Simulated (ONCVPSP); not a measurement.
## tellurium (Te): ONCV pseudisation with PBE, fully relativistic reference atom.

Input for ONCVPSP 4.0.1:

```
# ATOM AND REFERENCE CONFIGURATION
# atsym  z   nc   nv     iexc    psfile
  Te 52.00    7    4        4      upf
#
#   n    l    f
    1    0    2.00
    2    0    2.00
    2    1    6.00
    3    0    2.00
    3    1    6.00
    3    2   10.00
    4    0    2.00
    4    1    6.00
    4    2   10.00
    5    0    2.00
    5    1    4.00
#
# PSEUDOPOTENTIAL AND OPTIMIZATION
# lmax
    3
#
#   l,   rc,      ep,       ncon, nbas, qcut
    0    1.70    0.00    4    9    3.90
    1    1.10    0.00    4    8   11.20
    2    1.35    0.00    5    9   13.20
    3    1.45    0.36    5    9    7.20
#
# LOCAL POTENTIAL
# lloc, lpopt,  rc(5),   dvloc0
    4    1    0.85    3.00
#
# VANDERBILT-KLEINMAN-BYLANDER PROJECTORs
# l, nproj, debl
    0    2    2.30
    1    2    0.60
    2    2    1.70
    3    2    2.10
#
# MODEL CORE CHARGE
# icmod, fcfact, rcfact
    0    0.00    0.00
#
# LOG DERIVATIVE ANALYSIS
# epsh1, epsh2, depsh
   -6.00    5.00    0.04
#
# OUTPUT GRID
# rlmax, drl
    6.00    0.01
#
# TEST CONFIGURATIONS
# ncnf
    4
# nvcnf
#   n    l    f
    4
    4    1    6.00
    4    2   10.00
    5    0    2.00
    5    1    3.00
#
    4
    4    1    6.00
    4    2   10.00
    5    0    2.00
    5    1    2.00
#
    4
    4    1    6.00
    4    2   10.00
    5    0    2.00
    5    1    1.00
#
    4
    4    1    6.00
    4    2   10.00
    5    0    1.00
    5    1    5.00
#
```

Command:

```bash
oncvpspr.x < Te.dat > Te.out
```

The program printed (shortened: citation, most of the input echo, consistency checks and plot data are left out):

```
ONCVPSP  (Optimized Norm-Conservinng Vanderbilt PSeudopotential)
relativistic version 4.0.1

#   n    l    f        energy (Ha)
    1    0    2.00    -1.1615307D+03
    2    0    2.00    -1.7806127D+02
    2    1    6.00    -1.5673603D+02    -1.6682336D+02
    3    0    2.00    -3.5436063D+01
    3    1    6.00    -2.8936953D+01    -3.0817039D+01
    3    2   10.00    -2.0399599D+01    -2.0792710D+01
    4    0    2.00    -6.0354589D+00
    4    1    6.00    -4.0915562D+00    -4.4484053D+00
    4    2   10.00    -1.5074105D+00    -1.5613101D+00
    5    0    2.00    -5.5462653D-01
    5    1    4.00    -2.0975014D-01    -2.3886573D-01

Reference configufation results
  iterations    25
  all-electron total energy (Ha)   -6.79680308D+03

Begin loop to  construct optimized pseudo wave functions
and semi-local pseudopoentials for all angular momenta

   Wellstate for l =  0  n =  7 kap= -1
     eigenvalue =   1.7454
     asymptotic potential =   2.2454
     half-point radius =  4.1557

Calculating optimized projector #   1

 for l=   0

    Fraction of norm inside rc  0.311842
    Optimizing pswf for qcut=   3.89 a_B^-1,  ecut=   7.56 Ha
    Residual kinetic energy error=  1.02D-03 Ha
 ERROR pspot:  first pseudo wave function has node,          program will stop
 ERROR pspot: try changing psp parameters for this l
```

The run stopped because the optimised pseudo-wave of the first projector has a node, so the radial equation cannot be inverted for a potential.

The run took about 0.24 s on one core of a shared server CPU.
